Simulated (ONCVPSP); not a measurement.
## Plane-wave convergence, ONCV potential for Np

* Element: Np (Z = 93)
* Generator: ONCVPSP 4.0.1
* Type: optimised norm-conserving Vanderbilt (ONCV)
* Functional: LDA (Perdew-Wang 92)
* Relativity: scalar-relativistic
* Frozen core: [Xe] 4f14 5d10
* Valence charge: 15
* Reference configuration: 5f4 6s2 6p6 6d1 7s2
* Partial waves: 6s+7s: rc 2.65 bohr, ncon 5, nbas 9, qcut 5.1 1/bohr, 2 projectors; 6p: rc 1.70 bohr, ncon 4, nbas 8, qcut 4.2 1/bohr, 3 projectors, debl 4 Ha; 6d: rc 3.45 bohr, ncon 5, nbas 10, qcut 4 1/bohr, 2 projectors, debl 3.8 Ha; 5f: rc 1.10 bohr, ncon 4, nbas 7, qcut 11.1 1/bohr, 1 projector
* Local potential: polynomial inside 0.95 bohr (lpopt 5, dvloc0 4 Ha)
* Core correction: polynomial model core, fcfact 0.75

Question: For each optimised wave give the share of its norm inside rc, the residual kinetic energy above qcut (Ha) and the cutoffs (Ha) for errors of 10, 1, 0.1 and 0.01 mHa per electron.

Answer:

```json
{"wave": "6s", "norm inside rc": "0.986", "residual KE": "4.4e-06", "10 mHa": "6.5", "1 mHa": "9.0", "0.1 mHa": "10.8", "0.01 mHa": "12.3"}
{"wave": "7s", "norm inside rc": "0.144", "residual KE": "5.5e-06", "10 mHa": "4.9", "1 mHa": "8.6", "0.1 mHa": "10.8", "0.01 mHa": "12.5"}
{"wave": "6p", "norm inside rc": "0.488", "residual KE": "1.3e-02", "10 mHa": "9.5", "1 mHa": "54.8", "0.1 mHa": "69.4", "0.01 mHa": "87.3"}
{"wave": "p projector 2", "norm inside rc": "0.089", "residual KE": "5.4e-02", "10 mHa": "12.2", "1 mHa": "36.6", "0.1 mHa": "65.8", "0.01 mHa": "92.9"}
{"wave": "p projector 3", "norm inside rc": "0.085", "residual KE": "1.8e-01", "10 mHa": "38.0", "1 mHa": "108.0", "0.1 mHa": "122.7", "0.01 mHa": "151.0"}
{"wave": "6d", "norm inside rc": "0.645", "residual KE": "7.0e-07", "10 mHa": "3.5", "1 mHa": "4.9", "0.1 mHa": "6.2", "0.01 mHa": "7.0"}
{"wave": "d projector 2", "norm inside rc": "0.203", "residual KE": "3.3e-04", "10 mHa": "6.3", "1 mHa": "7.4", "0.1 mHa": "12.6", "0.01 mHa": "19.7"}
{"wave": "5f", "norm inside rc": "0.381", "residual KE": "9.3e-04", "10 mHa": "49.3", "1 mHa": "61.4", "0.1 mHa": "146.5", "0.01 mHa": "173.4"}
```

The occupied waves need 61 Ha and 147 Ha for 1 and 0.1 mHa. Note: ghosts flagged at negative energy: s at -339.2 eV; GHOST(+) flagged for d at 55.1 eV, p at 92.8 eV. A true bound ghost makes a file unfit for plane-wave use. 1 of 4 tests not solved or not reliable.

The ONCVPSP run behind this took 4.4 s of wall time on one thread (processor not recorded).
